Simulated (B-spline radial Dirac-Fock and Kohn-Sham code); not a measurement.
**The Si-like isoelectronic sequence (14 electrons), Z = 81 to 89**

Model: ΔSCF Dirac-Fock with Breit, self-energy and vacuum polarisation, finite nucleus, configuration average. Program: a radial atomic solver. Binding energies in eV, tabulated ground configurations ([Ne] 3s2 3p2 throughout). Correlation energy is missing from these numbers.

| ion | 1s | 2s | 2p3/2 | 3s | outermost level | NIST ionisation energy |
| --- | --- | --- | --- | --- | --- | --- |
| Tl⁶⁷⁺ | 91466.3 | 20985.7 | 18299.1 | 8461.8 | 7897.2 (3p) | 8260 ± 40 |
| Pb⁶⁸⁺ | 94083.6 | 21635.8 | 18811.7 | 8725.3 | 8133.7 (3p) | 8520 ± 50 |
| Bi⁶⁹⁺ | 96751.1 | 22299.7 | 19331.8 | 8994.0 | 8374.2 (3p) | 8780 ± 50 |
| Po⁷⁰⁺ | 99469.2 | 22977.8 | 19859.2 | 9268.2 | 8618.8 (3p) | 9050 ± 60 |
| At⁷¹⁺ | 102240.9 | 23670.7 | 20394.0 | 9547.8 | 8867.6 (3p) | 9330 ± 60 |
| Rn⁷²⁺ | 105061.1 | 24377.7 | 20936.4 | 9832.9 | 9120.5 (3p) | 9610 ± 70 |
| Fr⁷³⁺ | 107939.3 | 25100.6 | 21486.1 | 10123.8 | 9377.6 (3p) | 9890 ± 90 |
| Ra⁷⁴⁺ | ? | ? | ? | ? | ? | ? |
| Ac⁷⁵⁺ | 113864.0 | 26593.7 | 22608.1 | 10723.1 | 9904.6 (3p) | 10480 ± 100 |

Question: Fill in the row of Ra⁷⁴⁺.

Answer: 1s 110872.0, 2s 25838.9, 2p3/2 22043.4, 3s 10420.4, outermost 9638.9 (3p), NIST 10190 ± 90 eV.

NIST's values are for the lowest levels; a dash marks a value that is missing or belongs to another shell. Their kind here: theoretical. Where a p, d or f shell is open in either ion the computed value averages over both j values and all terms, while the table refers to the lowest levels; that difference holds spin-orbit splitting (largest in heavy or highly charged ions), term energies where several electrons share open shells, and correlation, and it can reach 10 % or more.
